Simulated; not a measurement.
Values are calculated unless marked as measured or tabulated.
Removal energies from neutral lawrencium, [Rn] 5f14 6d1 7s2, by Delta-SCF beside the eigenvalue of the level emptied. Level of theory: scalar-relativistic Kohn-Sham, r2SCAN, spin-polarised, spherical densities, finite nucleus; meta-GGA in the generalised Kohn-Sham scheme; Fermi nuclear charge, rms radius of each element as measured or else 0.836 A^(1/3) + 0.57 fm (a radial shooting solver on a logarithmic mesh with Libxc functionals). Open shells are filled with parallel spins first.

\begin{tabular}{lrrr}
removed from & final configuration & Delta-SCF (eV) & -eigenvalue (eV) \\ \hline
6d & [Rn] 5f14 7s2 & 4.495 & 1.433 \\
7s & [Rn] 5f14 6d1 7s1 & 7.155 & 4.980 \\
5f & [Rn] 5f13 6d1 7s2 & 18.308 & 11.976 \\
6p & [Hg] 5f14 6p5 6d1 7s2 & 35.103 & 30.552 \\
\end{tabular}

Time and hardware: 5 timed runs behind this needed 0.36 to 0.6 s of wall time each (median 0.51 s), on one thread (processor not recorded).
